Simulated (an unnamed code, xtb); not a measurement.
Molecule: NH, charge 1, multiplicity 2. SMILES: [NH+]

Atoms: N1, H2. Bonds: N1-H2.

Optimised bond lengths (Å) and angles (degrees) at several levels: GFN-FF with xtb; GFN1-xTB with xtb; GFN2-xTB with xtb; PBE/def2-TZVP with the unnamed code; r2SCAN/def2-TZVP with the unnamed code; PBE0/def2-TZVP with the unnamed code; wB97X-V/def2-TZVP with the unnamed code. The DFT runs are unrestricted and their solutions are spin-contaminated, not pure doublets: ⟨S²⟩ is 1.11 (PBE), 1.25 (r2SCAN), 1.13 (PBE0) and 0.90 (wB97X-V).

| coordinate | GFN-FF | GFN1-xTB | GFN2-xTB | PBE/def2-TZVP | r2SCAN/def2-TZVP | PBE0/def2-TZVP | wB97X-V/def2-TZVP |
|---|---|---|---|---|---|---|---|
| N1-H2 | 1.051 | 1.070 | 1.092 | ? | 1.083 | 1.081 | 1.080 |

What belongs in the gaps?


- N1-H2, PBE/def2-TZVP: 1.096
